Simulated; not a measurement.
`C=C(F)C(F)=C(F)F` + H₂ → `C=C(F)/C(F)=C/F` + H–F at 700 K and 1 bar (hydrogenolysis of a C–F bond).

Isolated molecules relaxed with PBE0-D4/def2-TZVP; ΔE leaves out vibrations. CCSD(T)/CBS adds triple-zeta CCSD(T) − MP2 to the extrapolated MP2 energy (def2 sets, frozen cores). This one scheme is used for every species. Each species was taken in one conformer, which may not be the lowest.

| species | CCSD(T)/CBS energy (Eh) | H − E (kJ/mol) | S (J/(mol·K)) |
| --- | --- | --- | --- |
| `C=C(F)C(F)=C(F)F` | -552.49428 | 226.4 | 482.8 |
| H₂ | -1.17544 | 46.8 | 155.3 |
| `C=C(F)/C(F)=C/F` | -453.31725 | 240.9 | 455.1 |
| H–F | -100.39570 | 45.2 | 198.5 |

H − E and S are ideal-gas, rigid-rotor, harmonic terms from PBE0-D4/def2-TZVP, for one conformer and one mirror image of each species. For small species the MP2-based limit differs from directly extrapolated CCSD(T) by up to some mEh (0.8 for H₂); such offsets cancel only in part. 1 Eh = 2625.50 kJ/mol, R = 8.31446 J/(mol·K).

Question: By hand: ΔE, ΔH, ΔS and ΔG.

Answer: ΔE = (-453.31725) + (-100.39570) − (-552.49428) − (-1.17544) = -0.04323 Eh = -113.5 kJ/mol. Δ(H − E) = 240.9 + 45.2 − 226.4 − 46.8 = 12.9, so ΔH = -100.6 kJ/mol. ΔS = 455.1 + 198.5 − 482.8 − 155.3 = 15.5 J/(mol·K). ΔG = -100.6 − 700 × (15.5)/1000 = -111.4 kJ/mol.

Question: By hand: the equilibrium constant, and the temperature at which ΔG would vanish if ΔH and ΔS stayed fixed.

Answer: log₁₀ K = −ΔG/(RT ln 10) = 8.3. ΔH and −TΔS have one sign here, so there is no such temperature.

ΔH outweighs TΔS. A doubt of 5 kJ/mol in ΔE shifts log₁₀ K by 0.4 here. Other conformers and mirror images would add mixing entropy, several J/(mol·K) or more a flexible species. These are equilibria of isolated gas molecules and say nothing of rates. Largest T1 diagnostic: 0.013 (customary marks: 0.02 for closed shells, 0.045 for open ones).

Wall-clock times of runs on species here (2 to 10 atoms): PBE0-D4/def2-TZVP relaxation (4 runs), 0.15 to 24 s each; PBE0-D4/def2-TZVP vibrational analysis (4 runs), 0.15 s to 3 min each. They ran on 2 to 8 threads of Arm Neoverse V1 (where recorded). Some hosts were shared, and the program was a development build.
